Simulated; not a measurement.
Program: an electronic-structure code.

Input:

```yaml
crystal:
  periodic: [false, false, false]
  atoms:
    - { symbol: Si, position_ang: [-0.112397, 1.096138, -0.823826] }
    - { symbol: "N", position_ang: [0.145153, -0.630932, -0.721427] }
    - { symbol: C, position_ang: [0.223637, -1.486861, 0.210569] }
    - { symbol: S, position_ang: [0.098559, -1.317105, 1.995344] }
    - { symbol: H, position_ang: [-1.334953, 1.322699, -1.665107] }
    - { symbol: H, position_ang: [-0.310726, 1.808558, 0.501263] }
    - { symbol: H, position_ang: [1.086417, 1.693253, -1.502291] }
    - { symbol: H, position_ang: [0.400425, -2.564232, -0.017854] }
    - { symbol: H, position_ang: [-0.107515, 0.032281, 2.006228] }
basis:
  gaussian: { orbitals: def2-SVP }
hamiltonian:
  xc: pbe
neb:
  order_check: false
  images: 2
  f_tol: 0.05
  max_iterations: 8
  initial_path: idpp
  climbing: false
  final_atoms:
    - { symbol: Si, position_ang: [-0.26997782, 1.18677712, -1.01621805] }
    - { symbol: "N", position_ang: [-0.34067944, -0.54409903, -0.69238021] }
    - { symbol: C, position_ang: [0.00781601, -1.20271976, 0.3329095] }
    - { symbol: S, position_ang: [0.71869033, -0.52637563, 1.84221206] }
    - { symbol: H, position_ang: [-0.71274168, 1.42273727, -2.42842069] }
    - { symbol: H, position_ang: [-1.18972409, 1.92929421, -0.07991409] }
    - { symbol: H, position_ang: [1.13298229, 1.71574079, -0.84472013] }
    - { symbol: H, position_ang: [-0.10880743, -2.31083458, 0.37678529] }
    - { symbol: H, position_ang: [0.85104182, -1.71672138, 2.49264533] }
  optimiser: quickmin
```

Run as:

```bash
$ dft run input.yaml --threads 1 --pin off --max-ram 2048MiB --backend cpu --events-out ev --progress --plain --runs-dir out
```

Problem. What does the program answer?

Solution. The input was rejected before any iteration.

```
Error: YAML parse error: error: line 34 column 14: unknown variant `quickmin`, expected one of quadratic_models, fire, lbfgs
  --> <input>:34:14
   |
32 |     - { symbol: H, position_ang: [-0.10880743, -2.31083458, 0.37678529] }
33 |     - { symbol: H, position_ang: [0.85104182, -1.71672138, 2.49264533] }
34 |   optimiser: quickmin
   |              ^ unknown variant `quickmin`, expected one of quadratic_models, fire, lbfgs
```

Run time: the PBE/def2-SVP path search behind this (9 atoms in its input) lasted 0.02 s of wall time on one thread of Arm Neoverse V2. The host was shared, so the time is rough. The program was a development build.
